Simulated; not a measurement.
The numbers below are computed, except where a source is named.
Species: Cf59+. Configuration: [Kr] 4d3. Code: a radial shooting solver on a logarithmic mesh with Libxc functionals. Model: non-relativistic Kohn-Sham, LB94 model potential, spin-polarised, spherical densities, point nucleus; open shells are filled with parallel spins first (spin-orbit coupling, left out, can overturn this in heavy ions); relativity is left out, which matters for an element this heavy.

Radial electron density D(r) = 4 pi r^2 rho(r):

| r (bohr) | D(r) (e/bohr) | spin D(r) |
|---|---|---|
| 0.001054 | 7.741 | -0.0000361 |
| 0.001179 | 9.450 | -0.0000441 |
| 0.001329 | 11.66 | -0.0000545 |
| 0.001499 | 14.35 | -0.0000670 |
| 0.00169 | 17.57 | -0.0000820 |
| 0.001905 | 21.41 | -0.0000999 |
| 0.002148 | 25.95 | -0.000121 |
| 0.002422 | 31.27 | -0.000146 |
| 0.002731 | 37.43 | -0.000174 |
| 0.003079 | 44.46 | -0.000205 |
| 0.003472 | 52.35 | -0.000240 |
| 0.003914 | 61.06 | -0.000275 |
| 0.004413 | 70.45 | -0.000309 |
| 0.004936 | 79.64 | -0.000333 |
| 0.005566 | 89.67 | -0.000340 |
| 0.006275 | 99.48 | -0.000306 |
| 0.007075 | 108.6 | -0.000190 |
| 0.007978 | 116.4 | 0.0000822 |
| 0.008995 | 122.5 | 0.000652 |
| 0.01014 | 126.4 | 0.00178 |
| 0.01143 | 128.0 | 0.00394 |
| 0.01289 | 127.2 | 0.00799 |
| 0.01454 | 124.9 | 0.0154 |
| 0.01639 | 121.9 | 0.0288 |
| 0.01848 | 119.7 | 0.0526 |
| 0.02083 | 120.0 | 0.0938 |
| 0.0233 | 123.6 | 0.158 |
| 0.02628 | 131.7 | 0.269 |
| 0.02963 | 143.7 | 0.447 |
| 0.0334 | 157.8 | 0.722 |
| 0.03766 | 170.9 | 1.13 |
| 0.04246 | 179.7 | 1.70 |
| 0.04788 | 181.6 | 2.45 |
| 0.05398 | 176.0 | 3.36 |
| 0.06086 | 165.4 | 4.36 |
| 0.06862 | 154.7 | 5.27 |
| 0.07737 | 149.1 | 5.85 |
| 0.08724 | 151.4 | 5.83 |
| 0.09836 | 159.6 | 5.01 |
| 0.11 | 166.4 | 3.57 |
| 0.124 | 164.7 | 1.69 |
| 0.1399 | 148.6 | 0.240 |
| 0.1577 | 120.6 | 0.163 |
| 0.1778 | 90.25 | 2.08 |
| 0.2005 | 68.27 | 5.79 |
| 0.226 | 59.33 | 10.1 |
| 0.2548 | 59.04 | 13.3 |
| 0.2873 | 58.22 | 14.0 |
| 0.324 | 50.42 | 12.0 |
| 0.3653 | 36.22 | 8.48 |
| 0.4118 | 20.99 | 4.86 |
| 0.4606 | 10.21 | 2.37 |
| 0.5194 | 3.691 | 0.870 |
| 0.5856 | 1.011 | 0.245 |
| 0.6603 | 0.2039 | 0.0516 |
| 0.7444 | 0.02933 | 0.00784 |
| 0.8394 | 0.002898 | 0.000828 |
| 0.9464 | 0.0001884 | 0.0000582 |

D(r) has 4 maxima, at r = 0.0116, 0.0464, 0.115, 0.267 bohr, and minima at 0.0195, 0.0793, 0.239 bohr, inside which lie 1.91, 11.41, 29.72 electrons.

Time and hardware: the run behind this took 0.18 s of wall time on one thread (processor not recorded).
